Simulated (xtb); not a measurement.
C6H5O, charge -1, singlet, at a GFN2-xTB geometry (a state made from the parent by changing its charge).

The xtb input:
```
$ xtb mol.xyz --gfn 2 --chrg -1 --ohess --json

# file mol.xyz
12

O      2.18772998     0.77056568     0.14399269
C      1.00035485     0.35234655     0.06584167
C     -0.04515596     1.09306027    -0.57422134
C     -1.33445772     0.62980775    -0.65437662
C     -1.69626729    -0.59746192    -0.11164545
C     -0.71393632    -1.35129632     0.51955478
C      0.58051804    -0.90449420     0.60945797
H      0.21270579     2.05532444    -1.00614464
H     -2.09237270     1.23364712    -1.15282369
H     -2.71799632    -0.95733692    -0.17889393
H     -0.98055295    -2.31599781     0.95056891
H      1.33004280    -1.51193511     1.10768575
```

### Question
Give the HOMO-LUMO gap at the level GFN2-xTB in xtb.

### Answer
3.26 eV

### Question
Give the harmonic frequencies (imaginary ones negative) at the level GFN2-xTB.

### Answer
192, 374, 436, 467, 500, 588, 652, 739, 798, 837, 841, 905, 907, 954, 1073, 1101, 1177, 1196, 1242, 1328, 1394, 1472, 1528, 1559, 1629, 2939, 2944, 2995, 3003, 3015 cm⁻¹
